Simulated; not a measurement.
Input file for CH3BFI (`CB(F)I`):

```yaml
crystal:
  periodic: [false, false, false]
  atoms:
    - {symbol: C, position_ang: [0.080494, 0.754626, 0.005685]}
    - {symbol: B, position_ang: [0.152652, -0.794351, 0.050734]}
    - {symbol: F, position_ang: [1.223615, -1.437713, 0.461638]}
    - {symbol: I, position_ang: [-1.510769, -2.016137, -0.547062]}
    - {symbol: H, position_ang: [-0.217586, 1.099276, -0.987965]}
    - {symbol: H, position_ang: [-0.696974, 1.107694, 0.690839]}
    - {symbol: H, position_ang: [1.029769, 1.218605, 0.280430]}
basis:
  gaussian: {orbitals: def2-SVP}
correlation: {method: ccsd_t}
```

```sh
$ dft run in.yaml --threads 2 --pin off --events-out ev --progress --plain --max-ram 32768MiB --backend cpu
```

The program prints (abridged):

```
Functional definition: HF
907 factors; integrals over basis functions are off by at most 9.8e-4 eV
mean field evaluation 1: about -12524.9559 eV, gradient 2.9e1 eV
mean field evaluation 2: about -12525.0309 eV, gradient 2.9e1 eV
mean field evaluation 4: about -12527.0459 eV, gradient 2.9e0 eV
mean field evaluation 8: about -12527.0789 eV, gradient 1.7e-1 eV
mean field -12527.07909695 eV, -460.3616656538 hartree, gradient 1.7e-6 eV, S^2 0.000000; 0 other end points of the search recorded, 0 dependent functions left out
7 core orbitals not correlated: weight in the atoms' cores, before any rotation towards them, 1.000 or more for the frozen orbitals, at most 0.000 for the correlated occupied ones
reference -12527.07909695 eV, -460.3616656538 hartree; 17, 17 occupied and 59, 59 virtual orbitals, 907 factors
second order -14.37766142 eV of doubles, -0.00000000 eV of singles
cycle   1  -14.78532752 eV  change   -4.1e-1 eV  update   9.0e-2
cycle   2  -15.10629551 eV  change   -3.2e-1 eV  update   2.6e-2
cycle   3  -15.18911214 eV  change   -8.3e-2 eV  update   1.5e-2
cycle   4  -15.18725513 eV  change    1.9e-3 eV  update   3.7e-3
cycle   5  -15.18492118 eV  change    2.3e-3 eV  update   1.5e-3
cycle   6  -15.18498164 eV  change   -6.0e-5 eV  update   4.9e-4
cycle   7  -15.18487921 eV  change    1.0e-4 eV  update   1.3e-4
cycle   8  -15.18485776 eV  change    2.1e-5 eV  update   5.3e-5
cycle   9  -15.18486972 eV  change   -1.2e-5 eV  update   1.9e-5
perturbative correction -0.37340346 eV, -0.0137223240 hartree
Total energy: -12542.63737013 eV, -460.9334216474 hartree
```

Run time 7 s (2 threads of a server CPU on a shared host); peak host memory 0.34 GiB.

The correlation energy is -15.558 eV, 2.4 % of it from (T); the T1 diagnostic reads 0.0110.

Hardware used for the timed runs behind this: 2 threads (processor not recorded), plus one NVIDIA H100 GPU for one of the runs. Some GPUs were shared, and the program was a development build.
